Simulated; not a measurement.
Relaxation of CH$_{8}$B$_{2}$FNOSi (15 atoms, charge 0, multiplicity 1), to a largest force component of 0.02 eV/Å in at most 40 steps.

Method: RKS PBE/6-31G.

```xyz
15
Properties=species:S:1:pos:R:3
B -0.898 -2.007 0.460
C 0.264 -1.556 -0.491
B -0.131 -0.242 -1.331
F -1.119 -0.265 -2.266
O 0.771 0.927 -1.273
Si 0.094 1.994 -0.063
N 0.809 1.591 1.549
H -1.437 -2.992 0.304
H -1.318 -1.208 1.335
H 0.484 -2.380 -1.173
H 1.156 -1.367 0.154
H 0.462 3.374 -0.383
H -1.425 1.909 -0.025
H 0.447 0.632 1.801
H 1.818 1.539 1.432
```

Where does it end, and by what steps?

The forces met the threshold. Limits of this set-up: no polarisation functions. After 14 steps the energy has fallen by 1.323 eV; O5 moved furthest, 1.05 Å.

```
step  energy less start (eV)  largest force component (eV/Å)  accepted
   0                  0.0000                           3.165       yes
   1                 -0.4777                           2.023       yes
   2                 -0.7416                           1.367       yes
   3                 -0.9175                           0.929       yes
   4                 -1.1291                           0.404       yes
   5                 -1.2319                           0.318       yes
   6                 -1.2875                           0.218       yes
   7                 -1.3012                           0.220       yes
   8                 -1.3090                           0.207       yes
   9                 -1.3165                           0.144       yes
  10                 -1.3187                           0.082       yes
  11                 -1.3212                           0.067       yes
  12                 -1.3221                           0.037       yes
  13                 -1.3226                           0.023       yes
  14                 -1.3226                           0.018       yes
```

```xyz
15
Properties=species:S:1:pos:R:3
B -0.902 -1.889 0.386
C 0.319 -1.592 -0.531
B -0.177 -0.449 -1.532
F -0.554 -0.821 -2.814
O -0.272 0.872 -1.217
Si -0.041 2.012 0.100
N 0.912 1.447 1.464
H -1.678 -2.780 0.143
H -1.135 -1.179 1.340
H 0.644 -2.460 -1.128
H 1.158 -1.155 0.044
H 0.703 3.159 -0.527
H -1.435 2.329 0.570
H 0.517 0.883 2.211
H 1.920 1.571 1.517
```

Whether the end is a true minimum wasn't checked by a vibrational analysis.

Run time: 84 s on 2 threads of Arm Neoverse N1, on a shared host, peak memory 0.21 GiB.
